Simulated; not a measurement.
Program: an electronic-structure code.

input.yaml

```yaml
crystal:
  periodic: [false, false, false]
  atoms:
    - { symbol: Si, position_ang: [-0.038615, 0.035457, 0.023548] }
    - { symbol: Si, position_ang: [0.108339, -0.053969, 2.306762] }
    - { symbol: H, position_ang: [-1.247562, -0.181261, 2.680477] }
    - { symbol: H, position_ang: [0.887329, -1.114063, 2.913222] }
    - { symbol: H, position_ang: [0.695816, 1.213397, 2.675758] }
    - { symbol: H, position_ang: [1.202588, 0.33955, -0.384789] }
    - { symbol: Si, position_ang: [-1.151857, 1.822812, -0.722449] }
    - { symbol: H, position_ang: [-2.546182, 1.772586, 0.011263] }
    - { symbol: H, position_ang: [-0.542063, 2.910215, 0.036783] }
    - { symbol: H, position_ang: [-1.645118, 2.016091, -2.184848] }
    - { symbol: Si, position_ang: [-0.941496, -1.834743, -0.949223] }
    - { symbol: H, position_ang: [-2.303585, -1.94167, -0.544452] }
    - { symbol: H, position_ang: [-0.745161, -1.885038, -2.330178] }
    - { symbol: H, position_ang: [-0.273652, -2.990678, -0.405832] }
basis:
  gaussian: { orbitals: STO-3G }
hamiltonian:
  xc: pbe0
  dispersion: d4
md:
  timestep: 2.5
  n_steps: 25
  ensemble: nvt_langevin
  temperature: 30000.0
  initial_velocities: maxwell_boltzmann
  seed: 806240
  friction: 0.02
```

Run as:

```bash
$ dft run input.yaml --threads 1 --pin off --max-ram 2048MiB --backend cpu --events-out ev --progress --plain --runs-dir out
```

Question: Is this a sound run?

Answer: The starting temperature is far beyond what bonds survive. The program accepted the input, but its numbers aren't properties of this system. The calculation hadn't finished when its time ran out.

```
md step     0: t =     0.00 fs  T = 27857.1 K  F+E_penalty+E_count = -31295.36764993 eV  E_kin = 50.411400 eV  (19 SCF iters)
[... lines left out ...]
Error: SIGTERM received: run cancelled behind 415 evaluations of the mean field
```

Timing: the PBE0-D4/STO-3G dynamics run behind this (14 atoms in its input) was stopped at its time limit after 90 s of wall time on one thread of Arm Neoverse V1, with a peak memory of 0.13 GiB. The host was shared with other jobs. The program was a development build.
